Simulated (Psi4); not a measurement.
C4H6ClF (SMILES C=CC[C@H](F)Cl), singlet, geometry from GFN2-xTB.

Psi4 was given this input:
```
memory 2 GB

molecule {
0 1
  C     3.00663704    0.04527853    0.39146185
  C     1.89376387   -0.56905710    0.04025564
  C     0.70534825    0.12521850   -0.55663919
  C    -0.51589087   -0.05650959    0.33302506
  F    -0.88231058   -1.36469783    0.38266277
  Cl   -1.90530421    0.87465284   -0.30009136
  H     3.84090214   -0.48800621    0.81287391
  H     3.13471123    1.10751063    0.26128948
  H     1.78103055   -1.63570728    0.17692937
  H     0.89899205    1.19179829   -0.67013106
  H     0.47890912   -0.30166986   -1.53714437
  H    -0.34272822    0.26967464    1.36515047
}

set basis sto-3g

energy('pbe')
print_variables()
```

Task: What is the computed number of basis functions (PBE/STO-3G run with Psi4)?

Result: 40

Task: What total energy does PBE/STO-3G give?

Result: -707.1826 Eh

Task: What dipole moment does PBE/STO-3G give?

Result: 2.22 D

Task: Estimate the nuclear repulsion energy that PBE/STO-3G returns for this input.

Result: 283.3788 Eh

Task: Roughly what does it cost on one core?

Result: very roughly 4 core-seconds.
